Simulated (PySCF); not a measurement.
**¹⁹F chemical shifts**

[PySCF 2.14: PBE0/pcSseg-1 with gauge-including orbitals; structure optimised with GFN2-xTB; equivalent nuclei averaged; isolated molecule; single conformer; non-relativistic Hamiltonian]

Shieldings were converted by a linear fit to measured shifts: ¹⁹F (scatter 6.0 ppm rms, 7.0 ppm with the 5 outliers that the fit left out vs CFCl3, solution or neat liquid, with a term for F on sp3 carbon). Occasional misses reach two or three times the rms, and more in compound classes unlike the fitted ones.

Task: Give the ¹⁹F shifts of `Cc1cccc(F)c1`, `CC(C)O[C@@H]([SiH3])/C(F)=C/F`, `FC(F)(F)[C@@]1(F)CCCOC1`, `FC[C@@H]1C[C@H](F)OCC[SiH2]1`, `CO[SiH2][C@@]1(F)CC[C@H](F)C1`, `CCOC1(C(F)F)C[SiH2]C1`.

Result: 
```csv
compound,environment,δ (ppm)
Cc1cccc(F)c1,aryl fluorine,-113.0
[CH3:1][CH:2]([CH3:3])[O:4][C@@H:5]([SiH3:6])/[C:7]([F:8])=[CH:9]/[F:10],F8: vinylic fluorine,-142.5
[CH3:1][CH:2]([CH3:3])[O:4][C@@H:5]([SiH3:6])/[C:7]([F:8])=[CH:9]/[F:10],F10: vinylic fluorine,-167.1
[F:1][C:2]([F:3])([F:4])[C@@:5]1([F:6])[CH2:7][CH2:8][CH2:9][O:10][CH2:11]1,F1/3/4: fluorine of a CF3 group (×3),-84.0
[F:1][C:2]([F:3])([F:4])[C@@:5]1([F:6])[CH2:7][CH2:8][CH2:9][O:10][CH2:11]1,F6: fluorine on an sp3 carbon,-184.6
[F:1][CH2:2][C@@H:3]1[CH2:4][C@H:5]([F:6])[O:7][CH2:8][CH2:9][SiH2:10]1,F6: fluorine on an sp3 carbon,-122.4
[F:1][CH2:2][C@@H:3]1[CH2:4][C@H:5]([F:6])[O:7][CH2:8][CH2:9][SiH2:10]1,F1: fluorine on an sp3 carbon,-218.8
[CH3:1][O:2][SiH2:3][C@@:4]1([F:5])[CH2:6][CH2:7][C@H:8]([F:9])[CH2:10]1,F5: fluorine on an sp3 carbon,-168.1
[CH3:1][O:2][SiH2:3][C@@:4]1([F:5])[CH2:6][CH2:7][C@H:8]([F:9])[CH2:10]1,F9: fluorine on an sp3 carbon,-182.7
CCOC1(C(F)F)C[SiH2]C1,fluorine of a CF2 group (×2),-119.5
```

Timing: 6 timed runs behind this (PBE0/pcSseg-1 NMR shielding; inputs of 15 to 22 atoms) took 19 s to 3.1 min of wall time each (median 2 min), on one thread of various Arm Neoverse and Intel Xeon processors (where recorded). Some hosts were shared with other jobs, which can slow a run.
